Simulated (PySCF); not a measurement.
A GIAO shielding run with PySCF (density fitting, non-relativistic, gas phase) on `C[C@H](F)[GeH2][SiH3]`, C2H9FGeSi:

```
$ OMP_NUM_THREADS=1 python probes_run.py task.json out

{"job": {"kind": "nmr", "xc": "PBE0", "basis": "6-31G*", "pop": true}, "charge": 0, "multiplicity": 1}
C      1.663415    -0.825994    -0.301584
C      1.354458     0.650687    -0.272471
F      1.393629     1.103742     1.041387
Ge    -0.449259     1.126820    -0.957253
Si    -2.020414     0.359539     0.656330
H      1.707348    -1.190175    -1.339050
H      0.899251    -1.409220     0.235103
H      2.637130    -1.021485     0.174823
H      2.120668     1.212352    -0.835002
H     -0.533221     2.657267    -1.115974
H     -0.672359     0.475590    -2.338961
H     -1.828046     1.096517     1.940285
H     -3.421407     0.569308     0.178660
H     -1.815515    -1.101566     0.902920
```

Hardware: 1 thread of an Arm Neoverse V2, shared host. The job also computes population analyses, field gradients.

Question: How large is the calculation?

Answer: 76 electrons, 110 basis functions and 822 auxiliary functions.

Question: How long does it take, and how much memory does it need?

Answer: 12 s of wall time, with 11 SCF cycles and 4 response iterations; peak memory 0.62 GiB. Times on a shared host scatter by some tens of per cent.

Question: And these other runs on the same molecule and hardware: GIAO shielding at PBE0/aug-cc-pVDZ; GIAO shielding at PBE0/cc-pVDZ; GIAO shielding at PBE0/cc-pVTZ; GIAO shielding at PBE0/def2-SVP; GIAO shielding at PBE0/def2-TZVP; GIAO shielding at PBE0/pcSseg-0?

Answer: PBE0/aug-cc-pVDZ: 213 functions, 33 s; PBE0/cc-pVDZ: 132 functions, 16 s; PBE0/cc-pVTZ: 293 functions, 52 s; PBE0/def2-SVP: 137 functions, 15 s; PBE0/def2-TZVP: 232 functions, 35 s; PBE0/pcSseg-0: 83 functions, 7.9 s.
